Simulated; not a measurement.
Reactions of `FB1[SiH2][SiH2]1`.

Computed with an electronic-structure code on PBE0-D4/def2-TZVP structures; ΔE is electronic, products minus reactants. CCSD(T)/CBS adds triple-zeta CCSD(T) − MP2 to the extrapolated MP2 energy (def2 sets, frozen cores). This one scheme is used for every species, atoms too. Functionals use def2-TZVPP. B3LYP here is the variant with VWN-RPA as its local correlation; programs differ in this. No spin–orbit coupling; open shells (•) take unrestricted orbitals. Spin–orbit coupling would lower the free atoms: a little for B, F, Si. For Ga outer-core shells are correlated without core-valence functions, so the limit isn't a true one: a few kJ/mol of doubt a bond, and 10 to 20 or more in all where bonds break to atoms. Scalar relativity is left out up to krypton. One conformer a species, not always the lowest.

```
                                                                                reaction  PBE0-D4 (eV)  ωB97M-V (eV)  B3LYP-D4 (eV)  HF/CBS(def2) (eV)
                                     `FB1[SiH2][SiH2]1` + H₂S → `SB1[SiH2][SiH2]1` + H–F          0.05          0.18           0.18               0.40
                                     `FB1[SiH2][SiH2]1` + CH₄ → `CB1[SiH2][SiH2]1` + H–F          1.02          1.07           1.13               1.36
                                  `FB1[SiH2][SiH2]1` + CH₃OH → `OCB1[SiH2][SiH2]1` + H–F          0.94          0.99           1.05               1.37
                                             `FB1[SiH2][SiH2]1` → B• + F• + 4 H• + 2 Si•         25.98         26.00          25.95              19.17
`FB1[SiH2][SiH2]1` + `[NH2][Ga]([NH2])[SH]` → `SB1[SiH2][SiH2]1` + `[NH2][Ga]([NH2])[F]`          0.09          0.12           0.12               0.18
```

**Question.** Give the CCSD(T)/CBS values in the same order. (An estimate is asked.)

**Answer.** The calculation gave: 0.06, 0.97, 0.91, 25.89, 0.09 eV.

Largest T1 diagnostic: 0.018, for `SB1[SiH2][SiH2]1`.

Wall times of runs on species here (2 to 12 atoms): PBE0-D4/def2-TZVPP single point (10 runs), 0.15 to 4.7 s each; B3LYP-D4/def2-TZVPP single point (10 runs), 0.25 to 7.5 s each; B97M-V/def2-TZVPP single point (9 runs), 0.45 to 15 s each; PBE0-D4/def2-TZVP relaxation (10 runs), 0.6 to 45 s each; CCSD(T)/def2-TZVPP single point (10 runs), 0.25 s to 7.2 min each; PBE0-D4/def2-TZVP vibrational analysis (9 runs), 1.2 s to 3.1 min each. They ran on 2 to 4 threads of various Arm Neoverse and Intel Xeon processors (where recorded). Some hosts were shared, and the program was a development build.
